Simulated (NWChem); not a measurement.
```json
[
 {"": "A", "SMILES": "[SiH3]CCC#N", "formula": "C3H7NSi", "geometry optimised at": "PBE0/def2-SVP"},
 {"": "B", "SMILES": "Cl/C=C/[SiH2]O", "formula": "C2H5ClOSi", "geometry optimised at": "PBE0/def2-SVP"},
 {"": "C", "SMILES": "BrBBr", "formula": "BHBr2", "geometry optimised at": "PBE-D3(BJ)/def2-SVP"},
 {"": "D", "SMILES": "[OH][Al]([I])[I]", "formula": "AlHOI2", "geometry optimised at": "PBE-D3(BJ)/def2-SVP"}
]
```

Rank by dipole moment, lowest first, as NWChem gives it at B3LYP/def2-SVP; def2 core potentials past Kr. Flexible species stand in one conformer each, which need not be the lowest.

C (0.24 D), B (1.21 D), D (1.57 D), A (3.78 D)
